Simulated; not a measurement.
Ge I, configuration [Ar] 3d10 4s2 4p2.

All-electron calculation, Dirac Kohn-Sham, PBE, spin-unpolarised, spherical densities, finite nucleus; open shells fill j = l - 1/2 first; Fermi nuclear charge, rms radius 4.0742 fm. Program: a radial shooting solver on a logarithmic mesh with Libxc functionals.

Energy parts (eV):
total: -57114.764
kinetic: 58324.633
electron-nucleus: -137840.827
Hartree: 24566.936
exchange-correlation: -2165.507

Orbitals (lengths in bohr, moments of r in powers of bohr; r(max) is where P^2 peaks; r(90%) holds 90 % of the orbital's charge):
orbital  occ.  eigenvalue (eV)   <1/r>  r(90%)   r(max)  small-component weight
1s1/2       2        -10957.57   32.38  0.0840  0.03073                1.34e-02
2s1/2       2        -1371.061   7.149   0.325   0.1761                2.59e-03
2p1/2       2        -1219.495   7.111   0.297   0.1392                2.58e-03
2p3/2       4        -1187.623   6.917   0.302   0.1421                2.53e-03
3s1/2       2        -168.2738   2.292   0.934   0.5425                5.95e-04
3p1/2       2        -118.3101   2.165   0.984   0.5376                5.44e-04
3p3/2       4        -114.0338   2.118    1.00   0.5460                5.30e-04
3d3/2       4         -29.4982   1.788    1.25   0.5021                4.00e-04
3d5/2       6         -28.9134   1.775    1.25   0.5049                3.96e-04
4s1/2       2         -11.6305  0.6201    3.21    1.744                6.44e-05
4p1/2       2          -3.9473  0.4577    4.55    2.191                3.54e-05
4p3/2       0          -3.7622  0.4478    4.65    2.234                3.41e-05

The highest occupied level is 4p1/2 at -3.947 eV. Summed over all electrons, <r^2> = 41.34 bohr^2, which gives a Langevin (diamagnetic) susceptibility term of -32.7 x 10^-6 cm^3/mol. For comparison, the ionisation energy in NIST's Atomic Spectra Database is 7.899 eV (measured). In exact Kohn-Sham theory the highest level is minus the ionisation energy, but local and semilocal functionals leave it too shallow, through self-interaction and a potential that decays too fast; potentials with the right tail come closer. The density falls to 0.001 e/bohr^3 at r = 4.45 bohr. The electron density at the nucleus is 3.172e+04 e/bohr^3.

Beside tabulated values, note that spin-unpolarised runs miss the spin-polarisation part of the exchange energy of open shells.

Time and hardware: the calculation behind this took 0.14 s of wall time on one thread (processor not recorded).
